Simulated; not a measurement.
Correlation energies of CH$_{3}$BClFO (`BOC(F)Cl`) by basis set

Z-matrix (Å, degrees):
```
C
O 1 1.371
Cl 1 1.773 2 109.9
F 1 1.342 2 108.2 3 118.7
H 1 1.092 2 112.5 3 -120.2
B 2 1.355 1 121.3 3 114.7
H 6 1.199 2 119.5 1 0.1
H 6 1.191 2 116.4 1 180.0
```

Total charge 0; spin multiplicity 1. The geometry is a stationary point of PBE0-D4/def2-TZVP. It is one conformer, not always the lowest. Frozen core, restricted reference. CBS rows extrapolate triple and quadruple zeta; past MP2 they add the triple-zeta difference.

| basis | HF (Eh) | MP2 corr. | CCSD corr. | (T) | CCSD(T) total |
| --- | --- | --- | --- | --- | --- |
| def2-SVP | -697.78991 | -0.71745 | -0.75572 | -0.01828 | -698.56391 |
| def2-TZVPP | -698.24054 | -0.93515 | -0.96888 | -0.03666 | -699.24608 |
| def2-QZVPP | -698.26430 | -1.01520 | – | – | – |
| CBS(def2) | -698.26757 | -1.07450 | -1.10823 | as TZ | -699.41246 |

Wall-clock times of runs on this molecule (8 atoms): PBE0-D4/def2-SVP single point, 1.6 s; PBE0-D4/def2-TZVP vibrational analysis, 2.7 min. They ran on 2 threads of Arm Neoverse V1. The hosts were shared with other jobs. The program was a development build.
